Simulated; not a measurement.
Reactions of `C[O][GeH2][Cl]`.

Calculated with an electronic-structure code (gas phase, PBE0-D4/def2-TZVP geometries, no zero-point term in ΔE). CCSD(T)/CBS is the MP2 limit (def2-TZVPP, def2-QZVPP) plus CCSD(T) − MP2 in def2-TZVPP, frozen cores. This one scheme is used for every species. Elements past krypton have def2 core potentials. For Ge, I, Se outer-core shells are correlated without core-valence functions, which leaves a few kJ/mol of doubt a bond. Scalar relativity is left out up to krypton. One conformer a species, not always the lowest.

| reaction | CCSD(T)/CBS(def2) (kJ/mol) |
| --- | --- |
| `C[O][GeH2][Cl]` + H₂Se → `C[O][GeH2][SeH]` + HCl | ? |
| `C[O][GeH2][Cl]` + `N=CS` → `S/C=[N]/[GeH2][Cl]` + CH₃OH | 14 |
| `C[O][GeH2][Cl]` + `N[SiH]1C[SiH2]1` → `C[O][GeH]([NH2])[Cl]` + `C1[SiH2][SiH2]1` | ? |
| `C[O][GeH2][Cl]` + `CS[SiH2]S` → `C[O][GeH]([Cl])[S]C` + `[SiH3]S` | -1 |
| `C[O][GeH2][Cl]` + HI → `[Cl][GeH2][I]` + CH₃OH | -55 |
| `C[O][GeH2][Cl]` → `[OH][GeH2][CH2]Cl` | ? |
| `C[O][GeH2][Cl]` + H₂ → `C[O][GeH3]` + HCl | 57 |
| `C[O][GeH2][Cl]` + H₂O → `C[O][GeH2][OH]` + HCl | 40 |
| `C[O][GeH2][Cl]` → HCl + `C[O][GeH]` | 170 |
| `C[O][GeH2][Cl]` + `N=C(O)CS` → `[SH][GeH2][Cl]` + `COCC(=N)O` | -1 |

Problem. Fill in the missing values. (Estimate.)

Solution. Computed: `C[O][GeH2][Cl]` + H₂Se → `C[O][GeH2][SeH]` + HCl: +4.4 kJ/mol; `C[O][GeH2][Cl]` + `N[SiH]1C[SiH2]1` → `C[O][GeH]([NH2])[Cl]` + `C1[SiH2][SiH2]1`: +11.2 kJ/mol; `C[O][GeH2][Cl]` → `[OH][GeH2][CH2]Cl`: +55.3 kJ/mol.

Largest T1 diagnostic: 0.016, for `C[O][GeH]`.

Wall times of runs on species here (2 to 13 atoms): PBE0-D4/def2-TZVPP single point (24 runs), 0.05 to 7 s each on 2 to 4 threads, plus one NVIDIA H100 GPU for one of the runs; PBE0-D4/def2-TZVP vibrational analysis (19 runs), 0.15 s to 4 min each on 2 to 4 threads. They ran on various AMD EPYC, Arm Neoverse and Intel Xeon processors (where recorded). Some hosts and some GPUs were shared, so the times are rough. The program was a development build.
